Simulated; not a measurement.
Species: the neptunium ion Np12+. Configuration: [Hg] 5f1 (not the ground configuration).

Method: scalar-relativistic Kohn-Sham, SCAN, spin-unpolarised, spherical densities, finite nucleus; meta-GGA in the generalised Kohn-Sham scheme; Fermi nuclear charge, rms radius 5.7436 fm; computed with a radial shooting solver on a logarithmic mesh with Libxc functionals.

Energy parts (eV):
| part | energy |
|---|---|
| total | -781428.73 |
| kinetic | 922154.52 |
| electron-nucleus | -1965563.54 |
| Hartree | 274928.57 |
| exchange-correlation | -12948.27 |

Orbitals (lengths in bohr, moments of r in powers of bohr; r(90%) holds 90 % of the orbital's charge):
orbital  occ.  eigenvalue (eV)  <1/r>  r(90%)      <r>
1s          2        -119341.3  125.0  0.0249  0.01344
2s          2        -22597.57  29.50  0.0881  0.05637
2p          6        -18742.88  24.49  0.0862  0.05268
3s          2        -5883.083  10.87   0.214   0.1454
3p          6        -4811.306  9.464   0.224   0.1499
3d         10        -3891.736  8.761   0.211   0.1365
4s          2        -1655.966  4.743   0.449   0.3144
4p          6        -1304.441  4.170   0.489   0.3388
4d         10        -953.6112  3.766   0.519   0.3515
4f         14        -585.2823  3.424   0.536   0.3466
5s          2        -511.6591  2.149   0.916   0.6508
5p          6        -401.4051  1.868    1.03   0.7271
5d         10        -283.7344  1.588    1.20   0.8329
5f          1        -170.7845  1.217    1.56    1.051
6s          2        -210.1360  1.046    1.78    1.281

The highest occupied level is 5f at -170.78 eV. Summed over all electrons, <r^2> = 22.06 bohr^2, which gives a Langevin (diamagnetic) susceptibility term of -17.5 x 10^-6 cm^3/mol.

The calculation behind this took 0.21 s (wall time) on one thread (processor not recorded).
